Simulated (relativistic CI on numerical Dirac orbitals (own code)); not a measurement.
**Mt XIII: q coefficients and field-shift factors**

Computed by Dirac-Coulomb-Breit CI, orbitals from a KLI potential per configuration, derivatives by finite differences, unscaled Slater integrals, QED left out (own radial code, finite nucleus).

CI space (outside the closed core [Xe] 4f14 5d10): 5f11 6s2 6p6, 5f13 6s2 6p4, 5f12 6s2 6p5, 5f13 6p6, 5f13 6s 6p5, 5f12 6s 6p6, 5f12 6s2 6p4 7s, 5f12 6s 6p5 7s. Levels of other configurations are missing.

With x = (α/α₀)² − 1 an excitation energy changes as ω = ω₀ + qx; K = 2q/ω₀ is the relative enhancement. Terms are leading LS components, so labels can repeat. The field-shift factor is F = δν/δ⟨r²⟩ for the transition from the lowest level.

Lowest level 5f13 6s2 6p4 2G°_9/2.

| Level | ω₀ (cm⁻¹) | q (cm⁻¹) | K | F (GHz/fm²) |
| --- | --- | --- | --- | --- |
| 5f13 6s2 6p4 4G°_11/2 | 714.5 | 2034 | 5.69 | -2.93 |
| 5f13 6s2 6p4 2D°_3/2 | 5745.7 | 4594 | 1.6 | -4.91 |
| 5f13 6s2 6p4 2F°_7/2 | 5998.7 | 4883 | 1.63 | -4.56 |
| 5f13 6s2 6p4 2D°_5/2 | 12303.1 | 4420 | 0.719 | -2.74 |
| 5f13 6s2 6p4 2F°_7/2 | 35866.5 | 7525 | 0.42 | -18.1 |
| 5f13 6s2 6p4 2F°_5/2 | 39691.1 | 34700 | 1.75 | 18.3 |
| 5f13 6s2 6p4 4D°_3/2 | 44310.8 | 35910 | 1.62 | 18.9 |
| 5f13 6s2 6p4 4D°_1/2 | 46037.3 | 37700 | 1.64 | 16.3 |
| 5f13 6s2 6p4 2G°_9/2 | 47894.3 | 35380 | 1.48 | 20 |
| 5f13 6s2 6p4 2G°_7/2 | 50916.8 | 33250 | 1.31 | 17.3 |
| 5f13 6s2 6p4 2F°_5/2 | 79834.1 | 38870 | 0.974 | 0.862 |
| 5f12 6s2 6p5 4H°_13/2 | 160403.0 | -197800 | -2.47 | 163 |
| 5f12 6s2 6p5 4I°_15/2 | 162433.9 | -200200 | -2.46 | 166 |
| 5f12 6s2 6p5 4G°_11/2 | 163006.9 | -196500 | -2.41 | 164 |
| 5f12 6s2 6p5 2G°_9/2 | 164791.0 | -199100 | -2.42 | 164 |
| 5f12 6s2 6p5 4G°_11/2 | 168308.1 | -198100 | -2.35 | 163 |
| 5f12 6s2 6p5 2D°_5/2 | 170759.4 | -195800 | -2.29 | 161 |
| 5f12 6s2 6p5 2F°_7/2 | 175120.7 | -193700 | -2.21 | 160 |
| 5f12 6s2 6p5 2P°_1/2 | 183003.0 | -196800 | -2.15 | 164 |
| 5f12 6s2 6p5 2G°_9/2 | 185390.4 | -189400 | -2.04 | 158 |
| 5f12 6s2 6p5 2F°_7/2 | 189461.4 | -194800 | -2.06 | 164 |
| 5f12 6s2 6p5 2D°_3/2 | 190220.9 | -195300 | -2.05 | 166 |
| 5f12 6s2 6p5 4H°_11/2 | 197543.3 | -165500 | -1.68 | 183 |

At this charge transitions that keep the count of f electrons are usually good to a few per cent. Levels and lines within the n = 5 or 6 shells can be off by up to 10 % or somewhat more, and those that change n by about 2 %, since core polarisation is missing. Levels that differ in their count of f electrons can be misplaced by several ten thousand cm⁻¹, since the correlation energy of f electrons is missing or only estimated; rates across such gaps can be off by orders of magnitude. The computed lowest level isn't the tabulated ground level, which NIST ASD gives as 5f11 4I°15/2; for such ions that label comes from theory and may be the wrong one.
